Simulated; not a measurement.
Charge is removed step by step from the 6p3/2 level of the rutherfordium ion Rf+, starting from [Hg] 5f14 6p(1/2: 2, 3/2: 4) 6d1 7s2. Calculated with a radial shooting solver on a logarithmic mesh with Libxc functionals: Dirac Kohn-Sham, PBE, spin-unpolarised, spherical densities, finite nucleus; open shells fill j = l - 1/2 first; Fermi nuclear charge, rms radius 5.95 fm (estimated from 0.836 A^(1/3) + 0.57 fm).

removed (e) = 0: E - E(0) (eV) 0.000; eigenvalue (eV) -37.053; E minus straight line (eV) 0.000
removed (e) = 0.1: E - E(0) (eV) 3.763; eigenvalue (eV) -38.205; E minus straight line (eV) -0.536
removed (e) = 0.2: E - E(0) (eV) 7.641; eigenvalue (eV) -39.370; E minus straight line (eV) -0.956
removed (e) = 0.3: E - E(0) (eV) 11.637; eigenvalue (eV) -40.548; E minus straight line (eV) -1.258
removed (e) = 0.4: E - E(0) (eV) 15.751; eigenvalue (eV) -41.738; E minus straight line (eV) -1.443
removed (e) = 0.5: E - E(0) (eV) 19.985; eigenvalue (eV) -42.939; E minus straight line (eV) -1.507
removed (e) = 0.6: E - E(0) (eV) 24.339; eigenvalue (eV) -44.151; E minus straight line (eV) -1.451
removed (e) = 0.7: E - E(0) (eV) 28.816; eigenvalue (eV) -45.374; E minus straight line (eV) -1.274
removed (e) = 0.8: E - E(0) (eV) 33.415; eigenvalue (eV) -46.606; E minus straight line (eV) -0.973
removed (e) = 0.9: E - E(0) (eV) 38.137; eigenvalue (eV) -47.849; E minus straight line (eV) -0.549
removed (e) = 1: E - E(0) (eV) 42.985; eigenvalue (eV) -49.100; E minus straight line (eV) 0.000

Removing the whole electron costs 42.985 eV by Delta-SCF, against 37.053 eV from minus the eigenvalue at the starting occupation. Slater's transition state (half an electron removed) gives 42.939 eV. Integrating minus the eigenvalue over the occupation (Janak's theorem) gives 42.985 eV. The mean slope of the eigenvalue, de/dn, is 12.0 eV per electron.

Timing: 11 timed runs behind this took 0.23 to 0.25 s of wall time each (median 0.24 s), on one thread (processor not recorded).
